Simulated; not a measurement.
The same substitution along the group B, Al, Ga, In.

Program: an electronic-structure code. Geometries: PBE0-D4/def2-TZVP. ΔE: electronic, gas phase. CBS: MP2 limit from def2 TZ/QZ plus the TZ coupled-cluster correction, frozen cores. This one scheme is used for every species. def2 core potentials past Kr. For Ga, In outer-core shells are correlated without core-valence functions, which leaves a few kJ/mol of doubt a bond. Scalar relativity is left out up to krypton. Each species was taken in one conformer, which may not be the lowest.

(1) Order these by ΔE at CCSD(T)/CBS, lowest first. (Estimate.)
A. `C[CH2][In]([Cl])[Cl]` + `CCN` → `CCNCC` + `[Cl][InH][Cl]`
B. `C[CH2][Ga]([Cl])[Cl]` + `CCN` → `CCNCC` + `[Cl][GaH][Cl]`
C. `CCB(Cl)Cl` + `CCN` → `CCNCC` + `ClBCl`

Largest T1 diagnostic: 0.013, for `[Cl][InH][Cl]`.

Answers

(1) A (+0.55 eV), B (+0.65 eV), C (+0.74 eV).

Wall-clock times of runs on species here: PBE0-D4/def2-TZVP vibrational analysis (8 runs), 13 s to 4 min each. They ran on 2 to 4 threads of various AMD EPYC and Arm Neoverse processors (where recorded), plus one NVIDIA H100 GPU for one of the runs. Some shared hosts and GPUs; development build.
